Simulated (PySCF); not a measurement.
**Finite-field polarisability of Cu+ (copper, charge +1)**

[Ar] 3d10, closed-shell 1S. Computed with PySCF 2.14 in aug-cc-pwCVTZ-PP with ECP10MDF (8s8p7d4f3g, 122 functions), with a scalar-relativistic core potential. Frozen: 3s2 3p6. Energy changes in a uniform field (μhartree):

| axis | F (au) | HF | MP2 | CCSD | CCSD(T) |
| --- | --- | --- | --- | --- | --- |
| x | 0.0065 | -101.540 | -138.173 | -121.804 | -130.161 |
| x | 0.013 | -406.502 | -553.565 | -487.940 | -521.550 |

Task: Derive α along x at CCSD(T) from the two fields.

Result: With ΔE = −αF²/2 − γF⁴/24, α = −(16 ΔE(F) − ΔE(2F))/(6F²) = 6.158 bohr³.

Task: And the mean polarisability at each level?

Result: HF 4.805, MP2 6.537, CCSD 5.763, CCSD(T) 6.158 bohr³.
